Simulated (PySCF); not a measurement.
Cartesian coordinates (Å):
```xyz
19

O      3.5098    -0.7359    -0.6950
C      2.2486    -0.2946    -0.4545
C      2.0538     1.1135    -0.4878
C      0.8064     1.6417    -0.2548
C     -0.3124     0.8065     0.0229
C     -1.6105     1.3289     0.2668
C     -2.6732     0.4907     0.5330
C     -2.4773    -0.9125     0.5657
C     -1.2291    -1.4511     0.3331
C     -0.1131    -0.6138     0.0559
C      1.1855    -1.1369    -0.1881
H      3.5259    -1.7009    -0.6476
H      2.9156     1.7483    -0.7013
H      0.6598     2.7246    -0.2810
H     -1.7530     2.4126     0.2397
H     -3.6672     0.9039     0.7190
H     -3.3241    -1.5701     0.7773
H     -1.0810    -2.5340     0.3591
H      1.3355    -2.2209    -0.1625
```
Charge 0, spin multiplicity 1.

Predict the LUMO, HOMO and total energy from PBE-D3(BJ)/def2-TZVP // B3LYP-D3(BJ)/def2-SVP (PySCF 2.14.0).


```
Property             Value
------------  ------------
LUMO              -1.95 eV
HOMO              -5.19 eV
total energy  -12537.13 eV
```
